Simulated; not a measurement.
Problem. The mean radii <r> (bohr) of the occupied orbitals of an atom or ion are listed with their occupations. Calculated with a radial shooting solver on a logarithmic mesh with Libxc functionals: non-relativistic Kohn-Sham, PBEsol, spin-polarised, spherical densities, point nucleus.

| orbital | occ. | <r> |
|---|---|---|
| 1s | 2 | 0.01302 |
| 2s | 2 | 0.05403 |
| 2p | 6 | 0.04544 |
| 3s | 2 | 0.1322 |
| 3p | 6 | 0.1247 |
| 3d | 10 | 0.1071 |
| 4s | 2 | 0.2714 |
| 4p | 6 | 0.2680 |
| 4d | 10 | 0.2586 |
| 4f | 14 | 0.2367 |
| 5s | 2 | 0.5246 |
| 5p | 6 | 0.5350 |
| 5d | 10 | 0.5589 |
| 5f | 14 | 0.6162 |
| 6s | 2 | 1.062 |
| 6p | 6 | 1.135 |
| 6d | 10 | 1.363 |
| 7s | 2 | 2.583 |
| 7p | 4 | 3.137 |

Name the element and its charge.

Solution. Z = 116, livermorium, charge 0: Lv in [Rn] 5f14 6d10 7s2 7p(up 2, down 2). The 1s radius gives Z: for a bare nucleus <r> = 1.5/Z, 0.01293 bohr for Z = 116, and screening makes it slightly larger (0.01302 here). The occupations add up to 116, and the charge is Z minus that.

The run behind this took 0.26 s (wall time) on one thread (processor not recorded).
